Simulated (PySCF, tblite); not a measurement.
Isomers of C7H15OP. Method: GFN2-xTB as coded in tblite; computed harmonic values from a numerical Hessian at the method's own geometry, unscaled. Errors from tens to a few hundred cm⁻¹ against measured bands are possible. One conformer each.

Electronic energies: PBE0/pcSseg-1 single points on the GFN2-xTB geometries (PySCF, gas phase).

```json
{"SMILES": "C=CC[P@](C)(=O)CCC", "electronic energy, lowest = 0 (kJ/mol)": "0.0"}
{"SMILES": "CC(=O)CP(C)C(C)C", "electronic energy, lowest = 0 (kJ/mol)": "13.2"}
{"SMILES": "C[C@@H]1C[P@]1(=O)C(C)(C)C", "electronic energy, lowest = 0 (kJ/mol)": "65.2"}
{"SMILES": "CCC[P@](C)(=O)C1CC1", "electronic energy, lowest = 0 (kJ/mol)": "3.1"}
```

Task: How do GFN2-xTB zero-point energies change the relative energies?

Result: 
```tsv
SMILES	ZPE (kJ/mol)	of it from modes above 1550 cm⁻¹	electronic (kJ/mol)	with ZPE, lowest = 0 (kJ/mol)	lowest mode (cm⁻¹)	rings
C=CC[P@](C)(=O)CCC	533.6	280.7	0.0	0.0	39	0
CCC[P@](C)(=O)C1CC1	539.3	271.5	3.1	8.8	19i	1
CC(=O)CP(C)C(C)C	533.9	280.0	13.2	13.4	21	0
C[C@@H]1C[P@]1(=O)C(C)(C)C	539.9	271.3	65.2	71.5	18	1
```

The zero-point energies span 6.3 kJ/mol, from `C=CC[P@](C)(=O)CCC` to `C[C@@H]1C[P@]1(=O)C(C)(C)C`. Slightly imaginary modes are left out of the zero-point energy: `CCC[P@](C)(=O)C1CC1` 19.2i cm⁻¹. The order is unchanged.

Task: And how do the electronic energies of GFN2-xTB itself compare?

Result: `C=CC[P@](C)(=O)CCC` 24.3; `CCC[P@](C)(=O)C1CC1` 0.0; `CC(=O)CP(C)C(C)C` 116.6; `C[C@@H]1C[P@]1(=O)C(C)(C)C` 56.5 kJ/mol, lowest = 0. Against the energies above, taken from the same isomer `C=CC[P@](C)(=O)CCC`, the largest difference is 79.1 kJ/mol.

Wall times with 24 atoms in the input, where recorded: PBE0/pcSseg-1 NMR shielding in PySCF (4 runs), 44 s to 2.9 min each. They ran on one thread of various Arm Neoverse and Intel Xeon processors (where recorded). Some hosts were shared, so the times are rough.
